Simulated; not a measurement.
The numbers below are computed, except where a source is named.
U77+, configuration [Ne] 3s2 3p3.

Level of theory: scalar-relativistic Kohn-Sham, PBE, spin-unpolarised, spherical densities, point nucleus (a radial shooting solver on a logarithmic mesh with Libxc functionals).

Energy parts (hartree):
| part | energy |
|---|---|
| total | -20175.5873 |
| kinetic | 24917.0368 |
| electron-nucleus | -46455.5009 |
| Hartree | 1577.1322 |
| exchange-correlation | -214.2556 |

Orbitals (lengths in bohr, moments of r in powers of bohr):
| orbital | occ. | eigenvalue (hartree) | <r^4> | <1/r> |
|---|---|---|---|---|
| 1s | 2 | -4531.127 | 1.946e-07 | 123.1 |
| 2s | 2 | -1051.749 | 0.00002545 | 29.28 |
| 2p | 6 | -917.2656 | 0.00002277 | 24.40 |
| 3s | 2 | -421.5744 | 0.0007057 | 11.58 |
| 3p | 3 | -382.8614 | 0.0007753 | 10.21 |

The highest occupied level is 3p at -10418.2 eV. For comparison, the ionisation energy in NIST's Atomic Spectra Database is 10200 eV (theoretical). In exact Kohn-Sham theory the highest level is minus the ionisation energy; the functional's error, spin-orbit coupling or QED terms that a run lacks, the filling of open shells and the uncertainty of a tabulated value can all part the two.

Beside tabulated values, note that spin-unpolarised runs miss the spin-polarisation part of the exchange energy of open shells, and scalar-relativistic runs lack spin-orbit coupling.

The run behind this took 0.07 s on one thread (processor not recorded).
